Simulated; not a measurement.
Computed with an electronic-structure code on PBE0-D4/def2-TZVP structures; ΔE is electronic, products minus reactants. CBS: MP2 limit from def2 TZ/QZ plus the TZ coupled-cluster correction, frozen cores. This one scheme is used for every species. DFT in def2-TZVPP. B3LYP here is the variant with VWN-RPA as its local correlation; programs differ in this. One conformer a species, not always the lowest.

`F[SiH]1C[SiH2][SiH2]1` + NH₃ → `N[SiH]1C[SiH2][SiH2]1` + H–F  (ligand exchange at the Si–F bond)

CCSD(T)/CBS gives +18.8 kcal/mol.

(1) Another level gave +20.2 kcal/mol. Which?
A. r2SCAN/def2-TZVPP
B. B3LYP/def2-TZVPP
C. HF/def2-TZVPP
D. PBE-D4/def2-TZVPP

Largest T1 diagnostic among the species: 0.013.

## Answers

(1) A. r2SCAN 20.2, PBE-D4 18.0, B3LYP 21.6, HF/def2-TZVPP 23.3 kcal/mol.

In def2-TZVPP, CCSD(T) changes the Hartree–Fock value by −4.5 kcal/mol (the triples alone add −0.7 kcal/mol) and MP2 changes it by −5.4 kcal/mol. The D4 term adds −1.6 kcal/mol with B3LYP and −0.9 kcal/mol with PBE0; it sums over pairs of atoms, weighted by their polarisabilities, and B3LYP, whose exchange is more repulsive, gets the larger term.

CCSD(T)/CBS has its own doubt, a few kJ/mol and more with outer-core shells, so smaller differences from it don't rank the levels.

Wall times of runs on species here (2 to 14 atoms): PBE0-D4/def2-TZVPP single point (4 runs), 0.15 to 4 s each; CCSD(T)/def2-TZVPP single point (4 runs), 0.25 s to 3.8 min each. They ran on 2 to 4 threads of various AMD EPYC, Arm Neoverse and Intel Xeon processors (where recorded). Some hosts were shared, and the program was a development build.
